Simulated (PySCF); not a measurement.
S₂ (SMILES S=S), triplet, at a GFN2-xTB geometry; DF-MP2/cc-pVDZ (PySCF).

A correct input:

Input for PySCF:
```python
from pyscf import gto, scf, mp

mol = gto.Mole()
mol.atom = '''
    S    -0.00000000   -0.00000000   -0.95002097
    S     0.00000000    0.00000000    0.95002097
'''
mol.basis = 'cc-pvdz'
mol.spin = 2
mol.verbose = 3
mol.build()

mf = scf.UHF(mol)
mf = mf.density_fit(auxbasis='def2-universal-jkfit')
mf.kernel()

pt = mp.MP2(mf, frozen=10)
pt.kernel()
print('E(MP2) = %.10f' % pt.e_tot)
```

It converges to -795.29875 Eh.

Edit:
```diff
-pt = mp.MP2(mf, frozen=10)
+pt = mp.MP2(mf)
 pt.kernel()
+pt.frozen = 10
 print('E(MP2) = %.10f' % pt.e_tot)
```

Question: What does the program do after this edit?

Answer: frozen was set behind kernel(). The run ends without an error, but with the wrong result: -795.31173 Eh against -795.29875 Eh for the correct input (-8.15 kcal/mol). Signs: MP2 correlation energy -0.2512 Eh in place of -0.2382 Eh.

Edit:
```diff
-pt = mp.MP2(mf, frozen=10)
+pt = mf.MP2(frozen=10)
 pt.kernel()
```

Question: What does the program do after this edit?

Answer: frozen was passed through mf.MP2(...) on a density-fitted mean field. The run ends without an error, but with the wrong result: -795.31173 Eh against -795.29875 Eh for the correct input (-8.15 kcal/mol). Signs: MP2 correlation energy -0.2512 Eh in place of -0.2382 Eh.

Edit:
```diff
-pt = mp.MP2(mf, frozen=10)
+pt = mp.MP2(mf)
 pt.kernel()
```

Question: Predict the outcome of the edited job.

Answer: frozen was left out, so core electrons are correlated in a valence basis. The run ends without an error, but with the wrong result: -795.31173 Eh against -795.29875 Eh for the correct input (-8.15 kcal/mol). Signs: MP2 correlation energy -0.2512 Eh in place of -0.2382 Eh.
